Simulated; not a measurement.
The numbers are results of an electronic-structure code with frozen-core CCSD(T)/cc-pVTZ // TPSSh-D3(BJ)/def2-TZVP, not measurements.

Input:
```yaml
crystal:
  periodic: [false, false, false]
  atoms:
    - { symbol: O, position_ang: [1.405397, 0.202237, -0.038034] }
    - { symbol: Ga, position_ang: [-0.370189, 0.179538, 0.016307] }
    - { symbol: Br, position_ang: [-1.467116, 2.156167, 0.031167] }
    - { symbol: Br, position_ang: [-1.489095, -1.804098, 0.071116] }
    - { symbol: H, position_ang: [1.778795, -0.689256, -0.040064] }
basis:
  gaussian: { orbitals: cc-pVTZ }
correlation:
  method: ccsd_t
```

Output:

```
WARN dft: RAYON_NUM_THREADS=2 ignored (pool sized by the plan → 2); use --threads N
Functional definition: HF
1115 factors; integrals over basis functions are off by at most 1.5e-3 eV
mean field evaluation 1: about -194390.9303 eV, gradient 3.9e1 eV
mean field evaluation 2: about -194391.0379 eV, gradient 4.0e1 eV
mean field evaluation 4: about -194394.0289 eV, gradient 2.2e0 eV
mean field evaluation 8: about -194394.0583 eV, gradient 2.1e-1 eV
mean field evaluation 16: about -194390.9288 eV, gradient 3.9e1 eV
mean field -194394.05851628 eV, -7143.8498854477 hartree, gradient 5.2e-6 eV, S^2 0.000000; 0 other end points of the search recorded, 0 dependent functions left out
28 core orbitals not correlated
reference -194394.05851628 eV, -7143.8498854477 hartree; 27, 27 occupied and 118, 118 virtual orbitals, 1115 factors
second order -22.79516359 eV of doubles, -0.00000000 eV of singles
cycle   1  -22.56307027 eV  change    2.3e-1 eV  update   1.1e-1
cycle   2  -23.13385137 eV  change   -5.7e-1 eV  update   3.1e-2
cycle   3  -23.24158953 eV  change   -1.1e-1 eV  update   1.7e-2
cycle   4  -23.22689922 eV  change    1.5e-2 eV  update   4.6e-3
cycle   5  -23.22343957 eV  change    3.5e-3 eV  update   2.2e-3
cycle   6  -23.22485453 eV  change   -1.4e-3 eV  update   7.0e-4
cycle   7  -23.22445351 eV  change    4.0e-4 eV  update   2.6e-4
cycle   8  -23.22440190 eV  change    5.2e-5 eV  update   7.6e-5
cycle   9  -23.22445996 eV  change   -5.8e-5 eV  update   2.7e-5
perturbative correction -0.97701479 eV, -0.0359046314 hartree
Total energy: -194418.25999103 eV, -7144.7392732404 hartree
```

Cost: roughly 5 core-minutes.
